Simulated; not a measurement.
The numbers below are computed, except where a source is named.
Species: No II. Configuration: [Rn] 5f14 7s1.

Code: a radial shooting solver on a logarithmic mesh with Libxc functionals. Model: Dirac Kohn-Sham, exchange-only LDA, spin-unpolarised, spherical densities, point nucleus.

Energy parts (eV):
part                   energy
total             -1000911.12
kinetic            1319406.81
electron-nucleus  -2672237.70
Hartree             367016.33
exchange            -15096.57

Orbitals (lengths in bohr, moments of r in powers of bohr; r(max) is where P^2 peaks):
\begin{tabular}{lrrr}
orbital & occ. & eigenvalue (eV) & r(max) \\ \hline
1s1/2 & 2 & -149894.9 & 0.006600 \\
2s1/2 & 2 & -29161.48 & 0.04104 \\
2p1/2 & 2 & -28194.35 & 0.02830 \\
2p3/2 & 4 & -21701.48 & 0.03865 \\
3s1/2 & 2 & -7592.285 & 0.1168 \\
3p1/2 & 2 & -7156.099 & 0.1074 \\
3p3/2 & 4 & -5619.839 & 0.1277 \\
3d3/2 & 4 & -4964.626 & 0.09729 \\
3d5/2 & 6 & -4674.768 & 0.1025 \\
4s1/2 & 2 & -2044.832 & 0.2588 \\
4p1/2 & 2 & -1843.386 & 0.2540 \\
4p3/2 & 4 & -1422.403 & 0.2922 \\
4d3/2 & 4 & -1113.607 & 0.2785 \\
4d5/2 & 6 & -1039.971 & 0.2890 \\
4f5/2 & 6 & -632.6113 & 0.2399 \\
4f7/2 & 8 & -611.9102 & 0.2443 \\
5s1/2 & 2 & -476.7867 & 0.5238 \\
5p1/2 & 2 & -392.8736 & 0.5337 \\
5p3/2 & 4 & -281.2963 & 0.6094 \\
5d3/2 & 4 & -161.0360 & 0.6422 \\
5d5/2 & 6 & -144.7312 & 0.6657 \\
5f5/2 & 6 & -12.6641 & 0.7786 \\
5f7/2 & 8 & -10.3326 & 0.7962 \\
6s1/2 & 2 & -69.5180 & 1.097 \\
6p1/2 & 2 & -44.5979 & 1.187 \\
6p3/2 & 4 & -28.0278 & 1.420 \\
7s1/2 & 1 & -9.1740 & 2.949 \\
\end{tabular}

The highest occupied level is 7s1/2 at -9.174 eV. Summed over all electrons, <r^2> = 65.79 bohr^2, which gives a Langevin (diamagnetic) susceptibility term of -52.1 x 10^-6 cm^3/mol.

Time and hardware: the calculation behind this took 0.24 s of wall time on one thread (processor not recorded).
